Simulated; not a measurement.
Reactions of C$_{2}$H$_{8}$SSi$_{2}$ (`C=C(S)[SiH2][SiH3]`).

Calculated with an electronic-structure code (gas phase, PBE0-D4/def2-TZVP geometries, no zero-point term in ΔE). CBS: MP2 limit from def2 TZ/QZ plus the TZ coupled-cluster correction, frozen cores. This one scheme is used for every species. Functionals use def2-TZVPP. def2 core potentials past Kr. For I outer-core shells are correlated without core-valence functions, which leaves a few kJ/mol of doubt a bond. One conformer a species, not always the lowest.

```json
{"reaction": "`C=C(S)[SiH2][SiH3]` + `C=CS` → `C=CS[SiH3]` + `C=C([SiH3])S`", "r2SCAN-D4 (eV)": "-0.49", "ωB97X-V (eV)": "-0.51", "CCSD(T)/CBS(def2) (eV)": "-0.54"}
{"reaction": "`C=C(S)[SiH2][SiH3]` + `[NH2][AlH2]` → `[AlH2][NH][SiH2][SiH3]` + `C=CS`", "r2SCAN-D4 (eV)": "-0.45", "ωB97X-V (eV)": "-0.46", "CCSD(T)/CBS(def2) (eV)": "-0.45"}
{"reaction": "`C=C(S)[SiH2][SiH3]` + `NC(N)O` → `NC(O)N[SiH3]` + `C=C([SiH3])S`", "r2SCAN-D4 (eV)": "-0.38", "ωB97X-V (eV)": "-0.44", "CCSD(T)/CBS(def2) (eV)": "-0.44"}
{"reaction": "`C=C(S)[SiH2][SiH3]` + `C=CBCl` → `C=CB[SiH2][SiH3]` + `C=C(S)Cl`", "r2SCAN-D4 (eV)": "1.77", "ωB97X-V (eV)": "1.78", "CCSD(T)/CBS(def2) (eV)": "1.82"}
{"reaction": "`C=C(S)[SiH2][SiH3]` + `[AlH2][I]` → `[SiH3][SiH2]I` + `C=[C]([AlH2])S`", "r2SCAN-D4 (eV)": "0.59", "ωB97X-V (eV)": "0.58", "CCSD(T)/CBS(def2) (eV)": "0.57"}
{"reaction": "`C=C(S)[SiH2][SiH3]` + `N[SiH](F)Cl` → `N[SiH](F)[SiH2][SiH3]` + `C=C(S)Cl`", "r2SCAN-D4 (eV)": "1.74", "ωB97X-V (eV)": "1.74", "CCSD(T)/CBS(def2) (eV)": "1.81"}
```

Largest T1 diagnostic: 0.013, for `C=CB[SiH2][SiH3]`.

Wall times of runs on species here (4 to 14 atoms): PBE0-D4/def2-TZVPP single point (16 runs), 0.6 to 5.5 s each; wB97X-V/def2-TZVPP single point (16 runs), 1.9 to 14 s each; PBE0-D4/def2-TZVP relaxation (16 runs), 3.3 s to 1.8 min each; PBE0-D4/def2-TZVP vibrational analysis (12 runs), 4.3 s to 3.6 min each. They ran on 2 to 4 threads of various AMD EPYC, Arm Neoverse and Intel Xeon processors (where recorded). Some hosts were shared with other jobs. The program was a development build.
